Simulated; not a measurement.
Input (HF/aug-cc-pVQZ):

Input:
```yaml
crystal:
  periodic: [false, false, false]
  atoms:
    - {symbol: F, position_ang: [-1.05585906, -0.76533422, -0.06923372]}
    - {symbol: O, position_ang: [0.75895965, 0.15060829, -1.57133207]}
    - {symbol: H, position_ang: [0.76047728, 1.02197646, -1.16283373]}
    - {symbol: H, position_ang: [0.01375699, -0.30736923, -1.04543384]}
    - {symbol: O, position_ang: [0.24135881, 0.57446761, 1.63692393]}
    - {symbol: H, position_ang: [1.10263810, 0.32849352, 1.28500004]}
    - {symbol: H, position_ang: [-0.37668857, 0.04430007, 1.02163606]}
basis:
  gaussian:
    orbitals: aug-cc-pVQZ
hamiltonian:
  xc: hf
total_charge: -1
```

Output:

```
Functional definition: HF
integrals: 0.35 GiB planned
1104 factors; their error is unknown
mean field: 1.26 GiB planned
mean field evaluation 1: about -6846.1642 eV, gradient 2.9e1 eV
mean field evaluation 2: about -6847.4301 eV, gradient 1.6e1 eV
mean field evaluation 4: about -6847.8238 eV, gradient 6.6e-1 eV
mean field evaluation 8: about -6847.8421 eV, gradient 3.3e-1 eV
mean field -6847.84223875 eV, -251.6535606398 hartree, gradient 2.7e-5 eV, S^2 0.000000; 0 other end points of the search recorded, 0 dependent functions left out
reference -6847.84223875 eV, -251.6535606398 hartree; 15, 15 occupied and 409, 409 virtual orbitals, 1104 factors
Total energy: -6847.84223875 eV, -251.6535606398 hartree
```

It need not be the lowest isomer of its formula.
